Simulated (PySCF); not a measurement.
## Polarisability and C₆ of Bh⁶⁷⁺ (bohrium, charge +67)

[Kr] 4d4, high-spin 5D determinant. Calculation: PySCF 2.14, in an uncontracted even-tempered set (17 s from 12 bohr⁻², ratio 2.5; 14 p from 15 bohr⁻², ratio 2.5; 8 d from 15 bohr⁻², ratio 2.5; 4 f from 64 bohr⁻², ratio 2.7; 3 g from 97 bohr⁻², ratio 2.7); the spin-free X2C one-electron Hamiltonian (Gaussian nucleus). Coupled (time-dependent) response in atomic units; α is the mean over directions.

```
method  mean α (bohr³)                  α xx, yy, zz  C₆ (like pair)      S(−4)
  PBE0        0.005524  0.005772, 0.005772, 0.005028       0.0007193  8.795e-06
```

S(−4) is the Cauchy moment in α(ω) = α(0) + S(−4) ω² + …

Spin-orbit coupling is absent.

α(iu) at PBE0:

| u (hartree) | α(iu) (bohr³) |
| --- | --- |
| 0 | 0.005524 |
| 3.00 | 0.005446 |
| 6.00 | 0.005229 |
| 12.0 | 0.004541 |
| 18.0 | 0.003788 |
| 24.0 | 0.003143 |
| 30.0 | 0.002638 |
| 45.0 | 0.001829 |
| 60.0 | 0.001384 |
| 90.0 | 0.0009220 |
| 150 | 0.0005377 |

A single London oscillator, α(iu) = α/(1 + u²/ω²), gives C₆ = (3/4) ω α². Matching the computed C₆ needs ω = 4 × 0.0007193 / (3 × 0.005524²) = 31.4 hartree.

For an ion, C₆ is the dispersion term alone; charge-induced terms of lower order in 1/R come first.

The components differ because the open shell of this determinant is not spherical; for a pure term their mean is the scalar polarisability.

Spin-orbit coupling is strong in this species (close to jj coupling), so the high-spin LS determinant is a model state, not a physical level.
